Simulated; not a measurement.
H2B2, SMILES `B=B` (charge 0, multiplicity 3).

Cartesian coordinates (Å):
```xyz
4

B     -0.7521     0.0208     0.2071
B      0.7521    -0.0219     0.2657
H     -1.9226     0.0558     0.1617
H      1.9226    -0.0547     0.3113
```
Charge 0, spin multiplicity 3.

Frozen-core energies in cc-pVDZ from the program at a geometry from B3LYP-D3(BJ)/def2-TZVP; the HF reference has <S^2> = 2.01 and the T1 diagnostic is 0.011.

```json
[
 {"level": "HF", "energy (Ha)": "-50.42594"},
 {"level": "MP2", "energy (Ha)": "-50.55140"},
 {"level": "CCSD", "energy (Ha)": "-50.58100"}
]
```

Task: Estimate the energies of CCSD(T), CCSDT and CCSDT(Q), and give each level's difference from CCSDT(Q).

Result: 
| level | energy (Ha) | difference from CCSDT(Q) (mHa) |
|---|---|---|
| MP2 | -50.55140 | 34.98 |
| CCSD | -50.58100 | 5.39 |
| CCSD(T) | -50.58519 | 1.20 |
| CCSDT | -50.58619 | 0.20 |
| CCSDT(Q) | -50.58639 | 0.00 |
